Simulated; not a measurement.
Task: These are the eigenvalues of the occupied orbitals of an atom or ion with whole-number occupations (eV). All-electron calculation, Dirac Kohn-Sham, LB94 model potential, spin-unpolarised, spherical densities, finite nucleus; Fermi nuclear charge, rms radius of each element as measured or else 0.836 A^(1/3) + 0.57 fm. Program: a radial shooting solver on a logarithmic mesh with Libxc functionals.

orbital  eigenvalue
1s1/2     -104780.1
2s1/2     -23891.13
2p1/2     -23296.58
2p3/2     -20474.73
3s1/2     -9536.994
3p1/2     -9315.921
3p3/2     -8563.737

Which element is it, and in what charge state? The configuration may be excited. Open shells, if any, fill j = l - 1/2 first.

Result: Z = 86, radon, charge +70: Rn70+ in [Ne] 3s2 3p4. The list shows which subshells hold electrons but not how many an open one holds; the 1s level, -3850.6 hartree, gives Z - s = 87.8 by -(Z - s)^2/2, which with screening and relativity narrows Z to a few neighbours, and the depths of the outer levels then fix element, charge and occupations together.

The calculation behind this took 0.07 s (wall time) on one thread (processor not recorded).
